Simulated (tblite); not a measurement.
Method: GFN2-xTB as coded in tblite; computed harmonic values from a numerical Hessian at the method's own geometry, unscaled. This tight-binding method is rough: wavenumbers can miss measured ones by several per cent, in bad cases by 10 to 20. One conformer each. Open shells enter through the occupations alone, without spin polarisation, and single modes of such species can be off by tens of per cent. Thermal functions are those of the rigid rotor and harmonic oscillator, without mixing of conformers.

Question: Order these by their zero-point energy, highest first (kJ/mol).
A. `[CH2]OCCC1=C[C@H]1O` [radical]
B. `CC(=O)C1=CC(=O)C=CC1=O`
C. `C=C1[CH]C[C@H](F)CO1` [radical]
D. `O=CO[C]1CC1` [radical]
E. `C=C[CH]CCOC=O` [radical]
F. `[CH2]C(=O)[C@H]1CO1` [radical]
G. `CC1(C)CC(=O)[CH]O1` [radical]

Answer: G (361.1), E (353.2), A (349.4), C (327.4), B (309.5), D (210.1), F (207.2).

```csv
SMILES,atoms,mass (u),symmetry number,modes under 300 cm⁻¹,ZPE (kJ/mol),S translation (J/(mol K)),S rotation,S vibration,S spin,S,Cp
CC1(C)CC(=O)[CH]O1,17,113.06,1,4,361.1,167.8,117.0,82.2,5.8,372.9,136.7
C=C[CH]CCOC=O,17,113.06,1,6,353.2,167.8,121.0,116.2,5.8,410.8,141.6
[CH2]OCCC1=C[C@H]1O,17,113.06,1,5,349.4,167.8,118.0,89.1,5.8,380.7,142.7
C=C1[CH]C[C@H](F)CO1,16,115.06,1,4,327.4,168.0,117.3,67.6,5.8,358.7,129.5
CC(=O)C1=CC(=O)C=CC1=O,17,150.03,1,7,309.5,171.3,125.9,126.5,0.0,423.7,162.8
O=CO[C]1CC1,11,85.03,1,3,210.1,164.3,109.4,51.0,5.8,330.5,94.4
[CH2]C(=O)[C@H]1CO1,11,85.03,1,3,207.2,164.3,109.6,50.2,5.8,329.9,98.9
```

Entropies and Cp are for 298.15 K and 1 bar.

Timing: 7 timed runs behind this (GFN2-xTB harmonic vibrations; inputs of 11 to 17 atoms) took 0.14 to 0.67 s of wall time each (median 0.39 s), on one thread of various Arm Neoverse and Intel Xeon processors. The hosts were shared with other jobs, which can slow a run.
